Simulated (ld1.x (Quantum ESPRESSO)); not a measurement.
# PBEsol RRKJ dataset for promethium, fully relativistic all-electron reference.

```json
{
  "Element": "promethium",
  "Generator": "ld1.x (Quantum ESPRESSO) 7.5",
  "Type": "norm-conserving RRKJ (Kleinman–Bylander form)",
  "Functional": "PBEsol",
  "Relativity": "fully relativistic",
  "Frozen core": "[Xe]",
  "Valence charge": "7",
  "Reference configuration": "4f5 5d0 6s2 6p0",
  "Partial waves": "6p (bound, empty): rc 3.30 bohr; 5d (bound, empty): rc 2.20 bohr; 4f (bound): rc 1.65 bohr; 6s (bound): rc 3.60 bohr",
  "Local potential": "the s channel",
  "Core correction": "none"
}
```

Open shells are filled in proportion to 2j + 1 (rel_dist='average').

All-electron outer shells of the reference configuration (PBEsol, scalar-relativistic, ld1.x):

```
shell  level (eV)  outermost node (bohr)  outermost maximum (bohr)
   5s      -41.90                   0.70                      1.29
   5p      -22.68                   0.75                      1.46
   6s       -3.56                   1.73                      3.72
   4f       -2.19                      –                      0.64
   5d       -1.82                   0.86                      2.20
   6p       -1.20                   2.09                      4.96
```

**Question.** Is a potential produced?

**Answer.** No. ld1.x (Quantum ESPRESSO) 7.5 stopped with "compute_chi: n is too large": the Bessel-function wave could not be built (negative determinant in compute_phi), and the routine for χ then failed on it.

The calculation behind this lasted 0.21 s of wall time on one thread (processor not recorded).
